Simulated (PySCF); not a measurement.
O (SMILES [O+]), charge +1, quartet.

The PySCF input:
```python
from pyscf import gto, scf, dft

mol = gto.M(
    atom='''
O     0.00000000    0.00000000    0.00000000
''',
    basis='aug-cc-pvdz',
    charge=1,
    spin=3,
    verbose=4,
)

mf = dft.UKS(mol)
mf.xc = 'b3lyp'
mf.kernel()
```

Q: What does this run give for the number of basis functions, HOMO energy, total energy, <S^2>?

A: 
```json
{
  "number_of_basis_functions": "23",
  "HOMO energy": "-28.47 eV",
  "total_energy": "-74.5574 Eh",
  "<S^2>": "3.752"
}
```

These values belong to the state on which the SCF converged, which isn't shown to be the lowest.
